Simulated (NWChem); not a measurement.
```csv
,SMILES,formula,geometry optimised at
A,[F][Rb],RbF,PBE-D3(BJ)/def2-SVP
B,[SiH2](C)OC#N,C2H5NOSi,PBE0/def2-SVP
C,[AlH2][I],AlH2I,PBE0/def2-SVP
D,C[O][Al]([OH])[OH],CH5AlO3,PBE-D3(BJ)/def2-SVP
```

Task: Rank by lowest singlet excitation energy, lowest first, as NWChem gives it at PBE/def2-SVP, TDA; def2 core potentials past Kr. Flexible species stand in one conformer each, which need not be the lowest.

Result: A (2.32 eV), C (3.91 eV), D (5.17 eV), B (6.03 eV)
